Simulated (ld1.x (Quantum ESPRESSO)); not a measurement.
# Logarithmic derivatives: zinc, RRKJ

* Element: Zn
* Generator: ld1.x (Quantum ESPRESSO) 7.5
* Type: norm-conserving RRKJ (Kleinman–Bylander form)
* Functional: LDA (PZ)
* Relativity: scalar-relativistic
* Frozen core: [Ar]
* Valence charge: 12
* Reference configuration: 3d10 4s2 4p0
* Partial waves: 4p (bound, empty): rc 3.15 bohr; 3d (bound): rc 0.90 bohr; 4s (bound): rc 1.55 bohr
* Local potential: the s channel
* Core correction: Bessel-smoothed model core inside 0.55 bohr
* rho0: 0.01

The phase is arctan(r·u′/u) with u = r·R(r), unwrapped; energies in Ry, scanned from -3 to 5 Ry. A pole is an energy at which the radial function vanishes at the test radius. The pseudo phase is shifted by a multiple of π to meet the all-electron one at the reference energy, and phase errors are pseudo minus all-electron; the curves can meet again beyond the range given. Levels narrower than the energy grid can be missing from the lists of poles.

Problem. For each channel, where are the poles, and over which energies does the pseudopotential scatter like the atom?

Solution.

```
channel  radius (bohr)  reference energy (Ry)  poles, all-electron  poles, pseudo  unbroken range about the reference energy with phases within 0.05 rad  phase error 1 Ry above the reference energy (rad)
      s           3.38                  -0.46          -0.02, 4.02    -0.02, 3.66                                                              below 1.3                                             -0.004
      p           3.38                  -0.09           0.74, 4.88     0.74, 4.98                                                        the whole range                                             -0.000
      d           3.38                  -0.77          -0.75, 2.11    -0.75, 2.34                                                              below 0.5                                             +0.018
```

Phases in the s channel:

```
E (Ry)  all-electron  pseudo
 -3.00         1.384   1.384
 -2.52         1.362   1.362
 -2.04         1.329   1.329
 -1.56         1.270   1.270
 -1.08         1.122   1.122
 -0.60        -0.116  -0.116
 -0.12        -1.513  -1.514
  0.36        -1.706  -1.708
  0.84        -1.855  -1.863
  1.32        -2.167  -2.216
  1.80        -3.469  -3.685
  2.28        -4.337  -4.402
  2.76        -4.542  -4.578
  3.24        -4.631  -4.662
  3.72        -4.686  -4.719
  4.20        -4.727  -4.771
  4.68        -4.765  -4.838
```

Run time: the calculation behind this needed 2.1 s (wall time) on one thread (processor not recorded).
